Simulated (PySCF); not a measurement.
PySCF was given this input:
```python
from pyscf import gto, scf, dft

mol = gto.M(
    atom='''
O     2.25319886    0.38747361   -0.15059007
C     1.11141593    0.21481818    0.19248471
C     0.10583456    1.33600325    0.31546258
C    -1.14762441    1.02516163   -0.50667753
C    -1.74025140   -0.31820921   -0.09700492
C    -0.71145930   -1.42655699   -0.28893100
C     0.54707611   -1.14425040    0.53574342
H    -0.16716421    1.43383899    1.36918106
H     0.56339300    2.27052471   -0.01264100
H    -1.88087258    1.82167185   -0.36534325
H    -0.88337911    0.99815491   -1.56614608
H    -2.62673309   -0.52931101   -0.69820774
H    -2.04747157   -0.27979996    0.95085283
H    -1.13173332   -2.38929918    0.00864923
H    -0.44034152   -1.49219443   -1.34496861
H     1.30660714   -1.90714075    0.35839349
H     0.29215540   -1.14803285    1.59848700
''',
    basis='sto-3g',
    verbose=4,
)

mf = dft.RKS(mol)
mf.xc = 'b3lyp'
mf = mf.density_fit(auxbasis='def2-universal-jkfit')
mf.kernel()
```

### Question
Predict the Mulliken (on the basis functions themselves) charges in atom order from DF-B3LYP/STO-3G run with PySCF.

### Answer
O1 -0.20, C2 0.17, C3 -0.17, C4 -0.14, C5 -0.14, C6 -0.14, C7 -0.17, H8 0.08, H9 0.08, H10 0.08, H11 0.07, H12 0.07, H13 0.07, H14 0.08, H15 0.07, H16 0.08, H17 0.08

### Question
Estimate the dipole moment that DF-B3LYP/STO-3G returns for this input.

### Answer
1.84 D

### Question
What nuclear repulsion energy does DF-B3LYP/STO-3G give?

### Answer
311.7980 Eh

### Question
What total energy does DF-B3LYP/STO-3G give?

### Answer
-306.0212 Eh

### Question
Predict the number of basis functions from DF-B3LYP/STO-3G.

### Answer
45

### Question
Give the HOMO energy at the level DF-B3LYP/STO-3G.

### Answer
-3.68 eV
